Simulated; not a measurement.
Reactions of C4H4O, SMILES `C#COC=C`.

Calculated with an electronic-structure code (gas phase, PBE0-D4/def2-TZVP geometries, no zero-point term in ΔE). CCSD(T)/CBS is the MP2 limit (def2-TZVPP, def2-QZVPP) plus CCSD(T) − MP2 in def2-TZVPP, frozen cores. This one scheme is used for every species, atoms too. DFT in def2-TZVPP. B3LYP here is the variant with VWN-RPA as its local correlation; programs differ in this. No spin–orbit coupling; open shells (•) take unrestricted orbitals. Spin–orbit coupling would lower the free atoms: a little for C, O. One conformer a species, not always the lowest.

```
                                                 reaction  B3LYP-D4 (kJ/mol)  MP2/CBS(def2) (kJ/mol)  CCSD(T)/CBS(def2) (kJ/mol)
                                  `C#COC=C` → `C#CC(=C)O`                -82                     -93                         -88
`C#COC=C` + `O[SiH2][SiH3]` → `C=CO[SiH2][SiH3]` + `C#CO`                  2                       9                           6
                             `C#COC=C` → 4 C• + 4 H• + O•               3919                    4019                        3902
                                  `C#COC=C` → `C=C1C=C1O`                 -2                      -4                           2
```

Largest T1 diagnostic: 0.013, for `C#COC=C`.

Wall-clock times of runs on species here (5 to 13 atoms): PBE0-D4/def2-TZVPP single point (6 runs), 0.45 to 3.9 s each; PBE0-D4/def2-TZVP vibrational analysis (5 runs), 10 s to 3.8 min each. They ran on 2 to 4 threads of various AMD EPYC, Arm Neoverse and Intel Xeon processors (where recorded). Some hosts were shared, and the program was a development build.
